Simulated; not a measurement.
`FC(F)[SiH2][SiH3]` and `FC(F)O[SiH3]` differ in one atom or group.

PBE0-D4/def2-TZVP geometries, multiplicity 1. Each molecule was computed in one conformer, which needn't be the lowest.

```json
{"property": "size of the dipole moment (ωB97M-V/def2-TZVPP) / D", "`FC(F)[SiH2][SiH3]`": "1.69"}
{"property": "HOMO–LUMO gap (PBE/def2-TZVPP) / eV", "`FC(F)[SiH2][SiH3]`": "5.96"}
{"property": "HOMO–LUMO gap (ωB97M-V/def2-TZVPP) / eV", "`FC(F)[SiH2][SiH3]`": "12.01"}
{"property": "HOMO energy (PBE/def2-TZVPP) / eV", "`FC(F)[SiH2][SiH3]`": "-7.02"}
{"property": "HOMO energy (ωB97M-V/def2-TZVPP) / eV", "`FC(F)[SiH2][SiH3]`": "-10.52"}
{"property": "LUMO energy (ωB97M-V/def2-TZVPP) / eV", "`FC(F)[SiH2][SiH3]`": "1.50"}
```

(1) Give the same properties after the change, and the shifts. (Best estimate.)

Answers

(1) The program gave:
```json
{"property": "size of the dipole moment (ωB97M-V/def2-TZVPP) / D", "`FC(F)O[SiH3]`": "1.07", "shift": "-0.62"}
{"property": "HOMO–LUMO gap (PBE/def2-TZVPP) / eV", "`FC(F)O[SiH3]`": "7.09", "shift": "1.13"}
{"property": "HOMO–LUMO gap (ωB97M-V/def2-TZVPP) / eV", "`FC(F)O[SiH3]`": "13.52", "shift": "1.51"}
{"property": "HOMO energy (PBE/def2-TZVPP) / eV", "`FC(F)O[SiH3]`": "-7.84", "shift": "-0.82"}
{"property": "HOMO energy (ωB97M-V/def2-TZVPP) / eV", "`FC(F)O[SiH3]`": "-11.69", "shift": "-1.17"}
{"property": "LUMO energy (ωB97M-V/def2-TZVPP) / eV", "`FC(F)O[SiH3]`": "1.83", "shift": "0.33"}
```

With PBE0 the HOMO falls by 0.97 eV and the LUMO rises by 0.36 eV, so the gap widens by about 1.33 eV. PBE moves the HOMO by -0.82 eV and ωB97M-V by -1.17 eV. Dipoles are sizes alone; their direction can turn.

Positive LUMOs are unbound, so they and the gaps depend on the basis.

Wall times of runs on species here (9 to 11 atoms): PBE0-D4/def2-TZVPP single point (2 runs), 3.4 to 4.9 s each; B97M-V/def2-TZVPP single point, 10 s; wB97M-V/def2-TZVPP single point (2 runs), 12 to 15 s each; PBE0-D4/def2-TZVP relaxation (2 runs), 26 to 72 s each; PBE0-D4/def2-TZVP vibrational analysis, 3.5 min. They ran on 4 threads of Arm Neoverse V1 or Intel Xeon at 2.5 GHz. The hosts were shared, so the times are rough. The program was a development build.
